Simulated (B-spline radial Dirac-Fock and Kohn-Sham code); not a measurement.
Model: relaxed Dirac-Fock hole states (ΔSCF) with Breit and QED corrections and a finite nucleus. Program: a radial finite-basis atomic code. Correlation and solid-state effects are left out.

Question: Identify the element and charge state from the binding energies below (tabulated ground configuration; the least bound level is included).

```csv
level,binding energy (eV)
M4,6351.4
M5,5945.6
O3,503.4
O5,317.9
O6,129.5
P3,114.4
"P4,5",66.37
```

Answer: Ds⁵⁺: Z = 110 with 105 electrons, [Rn] 5f14 6d5.

Values without a named source are computed, but for edge energies of neutral atoms, which are taken from tables.
